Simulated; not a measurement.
Lr2+, configuration [Rn] 5f14 7s1.

Calculated with a radial shooting solver on a logarithmic mesh with Libxc functionals: Dirac Kohn-Sham, B86b exchange with PBE correlation, spin-unpolarised, spherical densities, finite nucleus; Fermi nuclear charge, rms radius 5.95 fm (estimated from 0.836 A^(1/3) + 0.57 fm).

Energy parts (eV):
part                       energy
total                 -1026629.89
kinetic                1351147.10
electron-nucleus      -2736256.81
Hartree                 374702.78
exchange-correlation    -16222.94

Orbitals (lengths in bohr, moments of r in powers of bohr; r(max) is where P^2 peaks; r(90%) holds 90 % of the orbital's charge):
orbital  occ.  eigenvalue (eV)    r(max)  r(90%)      <r>
1s1/2       2        -153278.3  0.006496  0.0215  0.01143
2s1/2       2        -29956.50   0.04045  0.0752  0.04704
2p1/2       2        -29058.83   0.02771  0.0643  0.03733
2p3/2       4        -22227.77   0.03820  0.0801  0.04918
3s1/2       2        -7834.576    0.1151   0.183   0.1234
3p1/2       2        -7410.047    0.1056   0.175   0.1149
3p3/2       4        -5790.405    0.1261   0.204   0.1361
3d3/2       4        -5123.840   0.09607   0.181   0.1165
3d5/2       6        -4820.297    0.1013   0.189   0.1225
4s1/2       2        -2132.764    0.2550   0.381   0.2656
4p1/2       2        -1932.030    0.2498   0.380   0.2620
4p3/2       4        -1486.595    0.2882   0.435   0.3018
4d3/2       4        -1170.989    0.2745   0.435   0.2947
4d5/2       6        -1093.376    0.2850   0.451   0.3058
4f5/2       6        -677.5689    0.2364   0.440   0.2873
4f7/2       8        -655.6336    0.2409   0.447   0.2926
5s1/2       2        -510.8511    0.5157   0.755   0.5361
5p1/2       2        -426.0797    0.5244   0.781   0.5501
5p3/2       4        -307.8590    0.5998   0.899   0.6330
5d3/2       4        -184.0278    0.6308   0.996   0.6869
5d5/2       6        -166.7273    0.6540    1.04   0.7147
6s1/2       2         -86.5926     1.074    1.67    1.176
6p1/2       2         -60.6895     1.157    1.87    1.299
6p3/2       4         -42.1327     1.377    2.28    1.573
5f5/2       6         -29.4241    0.7559    1.54   0.9724
5f7/2       8         -26.7640    0.7723    1.60    1.006
7s1/2       1         -18.2413     2.672    4.28    2.993
6d3/2       0         -16.1797     1.871    3.58    2.344
6d5/2       0         -15.1186     1.988    3.79    2.484
7p1/2       0         -13.2652     3.156    5.11    3.553
7p3/2       0         -11.0946     3.735    5.90    4.131

The highest occupied level is 7s1/2 at -18.241 eV. The density falls to 0.001 e/bohr^3 at r = 4.03 bohr. The electron density at the nucleus is 1.574e+07 e/bohr^3. Summed over all electrons, <r^2> = 57.01 bohr^2, which gives a Langevin (diamagnetic) susceptibility term of -45.2 x 10^-6 cm^3/mol.

Run time: the calculation behind this took 0.32 s of wall time on one thread (processor not recorded).
